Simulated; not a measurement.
`BB(C)Cl` + `N=C=O` → `CB(Cl)N=C=O` + BH₃ at 600 K and 1 bar (cleavage of the B–B bond).

Gas-phase electronic energies from the program, PBE0-D4/def2-TZVP geometries. CCSD(T)/CBS adds triple-zeta CCSD(T) − MP2 to the extrapolated MP2 energy (def2 sets, frozen cores). This one scheme is used for every species. One conformer a species, not always the lowest.

| species | CCSD(T)/CBS energy (Eh) | H − E (kJ/mol) | S (J/(mol·K)) |
| --- | --- | --- | --- |
| `BB(C)Cl` | -550.43734 | 213.9 | 402.6 |
| `N=C=O` | -168.51995 | 83.3 | 274.5 |
| `CB(Cl)N=C=O` | -692.44878 | 204.1 | 445.8 |
| BH₃ | -26.55200 | 91.5 | 217.3 |

H − E and S are ideal-gas, rigid-rotor, harmonic terms from PBE0-D4/def2-TZVP, for one conformer and one mirror image of each species. 1 Eh = 2625.50 kJ/mol, R = 8.31446 J/(mol·K).

By hand: ΔE, ΔH, ΔS and ΔG.

ΔE = (-692.44878) + (-26.55200) − (-550.43734) − (-168.51995) = -0.04349 Eh = -114.2 kJ/mol. Δ(H − E) = 204.1 + 91.5 − 213.9 − 83.3 = -1.6, so ΔH = -115.8 kJ/mol. ΔS = 445.8 + 217.3 − 402.6 − 274.5 = -14.0 J/(mol·K). ΔG = -115.8 − 600 × (-14.0)/1000 = -107.4 kJ/mol.

By hand: the equilibrium constant, and the temperature at which ΔG would vanish if ΔH and ΔS stayed fixed.

log₁₀ K = −ΔG/(RT ln 10) = 9.3. ΔG = 0 at ΔH/ΔS = 8271 K, far beyond where these terms or the molecules hold.

The number of gas molecules stays the same, so ΔS is small and ΔH decides. A doubt of 5 kJ/mol in ΔE shifts log₁₀ K by 0.4 here. Other conformers and mirror images would add mixing entropy, several J/(mol·K) or more a flexible species. Modes under 60 cm⁻¹, often nearly free rotors, make the harmonic entropy too high. These are equilibria of isolated gas molecules and say nothing of rates. Largest T1 diagnostic: 0.018 (customary marks: 0.02 for closed shells, 0.045 for open ones).

Wall-clock times of runs on species here (4 to 9 atoms): PBE0-D4/def2-TZVP relaxation (4 runs), 2 s to 2.7 min each; PBE0-D4/def2-TZVP vibrational analysis (4 runs), 3.5 s to 2.2 min each. They ran on 2 to 4 threads of Arm Neoverse V1 (where recorded). Some hosts were shared, and the program was a development build.
